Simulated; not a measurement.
Values are calculated unless marked as measured or tabulated.
Species: the platinum ion Pt2+. Configuration: [Xe] 4f14 5d8. Code: a radial shooting solver on a logarithmic mesh with Libxc functionals. Model: scalar-relativistic Kohn-Sham, exchange-only LDA, spin-polarised, spherical densities, finite nucleus; open shells are filled with parallel spins first (spin-orbit coupling, left out, can overturn this in heavy ions); Fermi nuclear charge, rms radius 5.427 fm.

Local quantities along the radius. ELF = 1/(1 + alpha^2) is the electron localisation function; alpha = (tau - tau_W)/tau_unif compares the Pauli kinetic energy density with that of the uniform gas (summed over spins). tau is taken from the large components.

```
   r/bohr * ELF (the largest magnitude, 1, reaches the edge; | marks zero)
 0.000751 |                                                      *
  0.00101 |                                                      *
 0.001368 |                                                      *
  0.00184 |                                                      *
 0.002474 |                                                      *
 0.003352 |                                                      *
 0.004507 |                                                      *
 0.006108 |                                                      *
 0.008213 |                                                     *
  0.01113 |                                                  *
  0.01496 |                                       *
  0.02012 |                      *
  0.02727 |                  *
  0.03666 |                              *
  0.04968 |                                        *
   0.0668 |                                 *
  0.09053 |                  *
   0.1217 |                            *
   0.1636 |                                      *
   0.2218 |                     *
   0.2982 |                    *
   0.4041 |                                      *
   0.5433 |                               *
   0.7363 |                 *
     0.99 |                              *
    1.331 |                                 *
    1.804 |                     *
    2.425 |        *
    3.287 | *
    4.419 *
    5.989 *
```

On this mesh the ELF has minima near r = 0.023, 0.091, 0.26, 0.74 bohr, which separate the shells, and maxima near 0.050 (0.74), 0.16 (0.72), 0.40 (0.71), 1.2 (0.65).

The calculation behind this took 0.36 s on one thread of Arm Neoverse N1. The host was shared with other jobs, which can slow a run.
